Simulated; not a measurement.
Rh3+, configuration [Kr] 4d6.

Method: Dirac Kohn-Sham, HCTH/407, spin-unpolarised, spherical densities, finite nucleus; open shells fill j = l - 1/2 first; Fermi nuclear charge, rms radius 4.4945 fm; computed with a radial shooting solver on a logarithmic mesh with Libxc functionals.

Energy parts (eV):
part                       energy
total                 -130229.619
kinetic                135753.105
electron-nucleus      -313742.067
Hartree                 51594.398
exchange-correlation    -3835.054

Orbitals (lengths in bohr, moments of r in powers of bohr; r(90%) holds 90 % of the orbital's charge):
[
 {"orbital": "1s1/2", "occ.": "2", "eigenvalue (eV)": "-23054.76", "<r^2>": "0.001439", "<r^4>": "5.376e-06", "r(90%)": "0.0585", "<1/r>": "47.02"},
 {"orbital": "2s1/2", "occ.": "2", "eigenvalue (eV)": "-3378.662", "<r^2>": "0.02369", "<r^4>": "0.0009678", "r(90%)": "0.219", "<1/r>": "10.79"},
 {"orbital": "2p1/2", "occ.": "2", "eigenvalue (eV)": "-3133.062", "<r^2>": "0.01776", "<r^4>": "0.0006343", "r(90%)": "0.197", "<1/r>": "10.77"},
 {"orbital": "2p3/2", "occ.": "4", "eigenvalue (eV)": "-2988.438", "<r^2>": "0.01910", "<r^4>": "0.0007223", "r(90%)": "0.203", "<1/r>": "10.18"},
 {"orbital": "3s1/2", "occ.": "2", "eigenvalue (eV)": "-635.3001", "<r^2>": "0.1743", "<r^4>": "0.04674", "r(90%)": "0.575", "<1/r>": "3.747"},
 {"orbital": "3p1/2", "occ.": "2", "eigenvalue (eV)": "-538.8778", "<r^2>": "0.1702", "<r^4>": "0.04694", "r(90%)": "0.577", "<1/r>": "3.653"},
 {"orbital": "3p3/2", "occ.": "4", "eigenvalue (eV)": "-513.9125", "<r^2>": "0.1797", "<r^4>": "0.05214", "r(90%)": "0.592", "<1/r>": "3.509"},
 {"orbital": "3d3/2", "occ.": "4", "eigenvalue (eV)": "-342.9247", "<r^2>": "0.1613", "<r^4>": "0.04930", "r(90%)": "0.583", "<1/r>": "3.339"},
 {"orbital": "3d5/2", "occ.": "6", "eigenvalue (eV)": "-337.9808", "<r^2>": "0.1642", "<r^4>": "0.05099", "r(90%)": "0.588", "<1/r>": "3.301"},
 {"orbital": "4s1/2", "occ.": "2", "eigenvalue (eV)": "-119.1218", "<r^2>": "1.068", "<r^4>": "1.703", "r(90%)": "1.41", "<1/r>": "1.418"},
 {"orbital": "4p1/2", "occ.": "2", "eigenvalue (eV)": "-89.4706", "<r^2>": "1.240", "<r^4>": "2.386", "r(90%)": "1.53", "<1/r>": "1.304"},
 {"orbital": "4p3/2", "occ.": "4", "eigenvalue (eV)": "-85.4437", "<r^2>": "1.308", "<r^4>": "2.654", "r(90%)": "1.58", "<1/r>": "1.261"},
 {"orbital": "4d3/2", "occ.": "4", "eigenvalue (eV)": "-40.2646", "<r^2>": "2.147", "<r^4>": "8.192", "r(90%)": "2.09", "<1/r>": "0.9811"},
 {"orbital": "4d5/2", "occ.": "2", "eigenvalue (eV)": "-39.7649", "<r^2>": "2.187", "<r^4>": "8.501", "r(90%)": "2.11", "<1/r>": "0.9710"}
]

The highest occupied level is 4d5/2 at -39.765 eV. Summed over all electrons, <r^2> = 26.01 bohr^2, which gives a Langevin (diamagnetic) susceptibility term of -20.6 x 10^-6 cm^3/mol. The density falls to 0.001 e/bohr^3 at r = 3.16 bohr. The electron density at the nucleus is 1.208e+05 e/bohr^3. For comparison, the ionisation energy in NIST's Atomic Spectra Database is 42 eV (theoretical). In exact Kohn-Sham theory the highest level is minus the ionisation energy, but local and semilocal functionals leave it too shallow, through self-interaction and a potential that decays too fast; potentials with the right tail come closer.

Run on one thread of a shared host, so times are rough (Arm Neoverse N1): 0.18 s of CPU time, 0.18 s wall, 19 iterations on 2189 mesh points.

Beside tabulated values, note that spin-unpolarised runs miss the spin-polarisation part of the exchange energy of open shells.
